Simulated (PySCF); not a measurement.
Isomers of C7H15OP, one GFN2-xTB conformer each. Single-point energies are computed at PBE0/pcSseg-1 (PySCF, gas phase, no added dispersion term), electronic only.

Task: Rank them by PBE0/pcSseg-1 energy, lowest first (kJ/mol).
A. `[CH3:1][CH2:2][CH2:3][P@:4]([CH3:5])(=[O:6])[CH:7]1[CH2:8][CH2:9]1` with C1–C2–C3–P4 67°, C2–C3–P4–C5 60°, C3–P4–C7–C8 157°
B. `[CH3:1][CH2:2][CH2:3][P@@:4]1(=[O:5])[CH2:6][C@@H:7]1[CH2:8][CH3:9]` with C1–C2–C3–P4 -54°, C2–C3–P4–O5 96°, C6–C7–C8–C9 -168°
C. `[CH3:1][C@@H:2]1[CH2:3][CH2:4][CH2:5][P@@H:6](=[O:7])[C@@H:8]1[CH3:9]` with C1–C2–C3–C4 -62°, C2–C3–C4–C5 -67°, C3–C4–C5–P6 57°, C4–C5–P6–O7 -170°
D. `[CH3:1][C:2](=[O:3])[CH2:4][P:5]([CH3:6])[CH:7]([CH3:8])[CH3:9]` with C1–C2–C4–P5 70°, C2–C4–P5–C6 66°, C4–P5–C7–C8 -168°

Result: C (0.0), A (52.3), D (62.4), B (111.7).

As drawn, the highest has a three-membered ring, which the lowest lacks. Neighbours about 10 kJ/mol apart or less (CCC[P@](C)(=O)C1CC1 and CC(=O)CP(C)C(C)C) can change places with a better method, another conformer or zero-point energy. GFN2-xTB itself gives, in the same order: 0.0, 105.3, 221.9, 170.1. Both levels put the same isomer lowest; measured from each level's own lowest isomer, the values differ by up to 159.5 kJ/mol (CC(=O)CP(C)C(C)C: 221.9 against 62.4).

Task: Which frontier levels, dipoles and rotational constants go with these structures?

Result: 
```csv
SMILES,"HOMO (eV, PBE0/pcSseg-1)",LUMO (eV),dipole (D),"A, B, C (MHz)"
C[C@@H]1CCC[P@@H](=O)[C@@H]1C,-7.27,0.90,4.42,"1740, 1405, 917.2"
CCC[P@](C)(=O)C1CC1,-7.37,0.96,3.72,"2441, 868.2, 818.5"
CC(=O)CP(C)C(C)C,-6.82,-0.44,2.64,"2505, 760.9, 680.8"
CCC[P@@]1(=O)C[C@@H]1CC,-6.80,0.78,3.88,"1707, 1049, 861.0"
```

Timing: 4 timed runs behind this (PBE0/pcSseg-1 NMR shielding; inputs of 24 atoms) took 44 to 72 s of wall time each, on one thread of Arm Neoverse V2 or Intel Xeon Platinum 8488C (where recorded). Some hosts were shared with other jobs.
